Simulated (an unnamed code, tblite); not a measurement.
Cost and result up the ladder for SiHMe2(N(SiMe3)2) (C8H25NSi3) (37 atoms). Charge 0, multiplicity 1. Geometry: r2SCAN-D4/def2-SVP.

```xyz
37

Si   -1.816   -0.721    0.248
H    -2.211   -0.670    1.690
C    -3.056    0.297   -0.734
H    -4.075   -0.111   -0.628
H    -2.815    0.318   -1.809
H    -3.068    1.339   -0.376
C    -1.935   -2.535   -0.244
H    -1.961   -2.694   -1.331
H    -2.865   -2.954    0.176
H    -1.093   -3.113    0.169
N    -0.194   -0.035    0.142
Si    0.542    0.625    1.618
C     1.765    2.008    1.230
C    -0.732    1.419    2.758
C     1.422   -0.751    2.553
Si    0.723   -0.046   -1.374
C    -0.069   -1.163   -2.670
C     2.455   -0.738   -1.103
C     0.807    1.676   -2.132
H     1.243    2.889    0.822
H     2.573    1.740    0.534
H     2.239    2.320    2.177
H    -1.420    2.078    2.203
H    -0.202    2.043    3.498
H    -1.339    0.688    3.312
H     2.231   -1.196    1.951
H     1.862   -0.387    3.496
H     0.713   -1.558    2.804
H    -0.020   -2.226   -2.390
H     0.502   -1.044   -3.607
H    -1.117   -0.915   -2.899
H     2.395   -1.779   -0.744
H     3.011   -0.747   -2.056
H     3.056   -0.170   -0.376
H     1.308    1.643   -3.114
H     1.351    2.396   -1.503
H    -0.210    2.073   -2.289
```

The unnamed code on 2 threads of AMD EPYC 7R13 on a shared host and a share (18 GiB) of an NVIDIA H100 80GB HBM3; xTB runs through tblite. Times are rough, summed over both states, and most runs start from the orbitals of an earlier one. ωB97M-V/def2-TZVP serves as the yardstick here, not as an exact answer. The other state is a doublet.

The xTB rows come from tblite. Single mean-field runs in def2-TZVP are fitted with def2-universal-jkfit.

Raw xTB energies of ions are shifted by several eV.

```csv
level,functions,wall time,vertical IE (eV),difference from ωB97M-V/def2-TZVP (eV)
GFN2-xTB,88,-,11.98,3.43
GFN1-xTB,113,-,12.78,4.23
PBE-D4/def2-TZVP (with forces),540,10 s,7.90,-0.65
PBE0-D4/def2-TZVP (with forces),540,11 s,8.25,-0.30
ωB97M-V/def2-TZVP,540,18 s,8.55,0.00
```
